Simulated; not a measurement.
Values are calculated unless marked as measured or tabulated.
Lr2+, 101 electrons, occupied as [Hg] 5f14 6p5.75 7s1.25 (fractional occupations, a model configuration).

Level of theory: scalar-relativistic Kohn-Sham, PBE, spin-unpolarised, spherical densities, finite nucleus; Fermi nuclear charge, rms radius 5.95 fm (estimated from 0.836 A^(1/3) + 0.57 fm) (a radial shooting solver on a logarithmic mesh with Libxc functionals).

Energy parts (hartree):
total: -37491.0349
kinetic: 46603.3115
electron-nucleus: -97164.8933
Hartree: 13652.0506
exchange-correlation: -581.5038

Orbitals (lengths in bohr, moments of r in powers of bohr):
orbital	occ.	eigenvalue (hartree)	<r^2>	<r^4>	<r>
1s	2	-5650.784	0.0001869	1.044e-07	0.01143
2s	2	-1106.210	0.002748	0.00001344	0.04790
2p	6	-876.3891	0.002640	0.00001403	0.04633
3s	2	-289.4689	0.01768	0.0004733	0.1241
3p	6	-227.2413	0.01999	0.0006258	0.1312
3d	10	-182.4688	0.01685	0.0004930	0.1201
4s	2	-78.85475	0.07974	0.009060	0.2658
4p	6	-58.63054	0.09656	0.01350	0.2917
4d	10	-41.56380	0.1042	0.01650	0.3012
4f	14	-24.64199	0.09721	0.01619	0.2897
5s	2	-18.93335	0.3204	0.1430	0.5354
5p	6	-12.39007	0.4182	0.2481	0.6104
5d	10	-6.46249	0.5595	0.4690	0.7020
5f	14	-1.08339	1.170	2.820	0.9826
6s	2	-3.24768	1.531	3.370	1.171
6p	5.75	-1.73572	2.495	9.359	1.489
6d	0	-0.59303	6.561	72.99	2.381
7s	1.25	-0.68593	9.787	138.7	2.963
7p	0	-0.43549	17.29	429.6	3.940

The highest occupied level is 7s at -18.665 eV. The electron density at the nucleus is 1.782e+07 e/bohr^3 (large components only). Summed over all electrons, <r^2> = 58.26 bohr^2, which gives a Langevin (diamagnetic) susceptibility term of -46.1 x 10^-6 cm^3/mol.

Run time: the run behind this took 0.27 s of wall time on one thread (processor not recorded).
